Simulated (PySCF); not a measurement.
Fm⁹⁶⁺ (fermium, charge +96): Hartree-Fock from Schrödinger to Dirac-Coulomb-Breit

Occupied: 1s1/2, 2s1/2. Hartree-Fock calculated with PySCF 2.14 in an even-tempered Gaussian basis (15 s from 35 bohr⁻², ratio 2.7; 13 p from 41 bohr⁻², ratio 2.7), Gaussian nucleus throughout. NR is non-relativistic, sf-X2C the spin-free one-electron X2C Hamiltonian, X2C adds the bare one-electron spin-orbit term, X2C-SNSO screens it by Boettger's factors, DC is four-component Dirac-Coulomb, and the Gaunt and Breit terms are added at first order (total energies over the DC spinors, levels after relaxing the spinors in that mean field). QED terms are absent. Levels marked empty are virtual spinors of this ion.

```json
{"Hamiltonian": "NR", "E (hartree)": "-12341.6661"}
{"Hamiltonian": "sf-X2C", "E (hartree)": "-14716.5836"}
{"Hamiltonian": "X2C", "E (hartree)": "-14716.5836"}
{"Hamiltonian": "X2C-SNSO", "E (hartree)": "-14716.5836"}
{"Hamiltonian": "DC", "E (hartree)": "-14728.8391"}
{"Hamiltonian": "DC+Gaunt", "E (hartree)": "-14708.2955"}
{"Hamiltonian": "DC+Breit", "E (hartree)": "-14708.7940"}
```

```tsv
level (eV)	NR	sf-X2C	X2C	X2C-SNSO	DC	DC+Gaunt	DC+Breit
1s1/2	-133271.6	-157238.3	-157238.3	-157238.3	-157525.2	-157036.5	-157043.0
2s1/2	-32530.1	-40032.6	-40032.6	-40032.6	-40075.2	-40010.5	-40017.2
2p1/2 (empty)	-31959.0	-34441.9	-39293.3	-39156.0	-39217.9	-39103.0	-39115.6
2p3/2 (empty)	-31959.0	-34441.9	-32891.4	-32919.1	-32927.3	-32874.8	-32888.0
3s1/2 (empty)	-14122.7	-16659.3	-16659.3	-16659.3	-16670.9	-16653.3	-16656.0
```

Problem. How large are the two-electron picture-change error of X2C and the Breit correction in the total energy?

Solution. X2C-1e lies 12.2554 hartree above Dirac-Coulomb; Gaunt adds 20.5436 and the full Breit term 20.0451 hartree.

```json
{"interval (eV)": "2p3/2 − 2p1/2", "X2C": "6402", "X2C-SNSO": "6237", "DC": "6291", "DC+Gaunt": "6228", "DC+Breit": "6228"}
```

Weight of the small component: 1s1/2 0.156, 2s1/2 0.0395, 2p1/2 0.0392, 2p3/2 0.0328, 3s1/2 0.0165.

Koopmans' value for the highest occupied level at DC+Breit: 40017.2 eV, against an ionisation energy of 40000 ± 400 eV (theoretical estimate listed by NIST; NIST Atomic Spectra Database, ionization energies); the former lacks relaxation, correlation, QED and recoil.

The whole ladder took 35 s of wall time on 1 thread of Intel(R) Xeon(R) 6975P-C (shared host), launched as `OMP_NUM_THREADS=1 python relrun2.py TASK.json OUT` (a driver that calls PySCF for each Hamiltonian).

Dirac-Coulomb iterations, started from the X2C spinors:

```
with_ssss True, with_gaunt False, with_breit False
light speed = 137.03599967994
init E= -14417.1548729174
cycle= 1 E= -14728.838363173  delta_E= -312  |g|=  7.1  |ddm|= 0.219
cycle= 2 E= -14728.8390608557  delta_E= -0.000698  |g|= 0.0119  |ddm|= 0.00135
cycle= 3 E= -14728.8390608653  delta_E= -9.61e-09  |g|= 2.71e-05  |ddm|= 9.72e-06
```
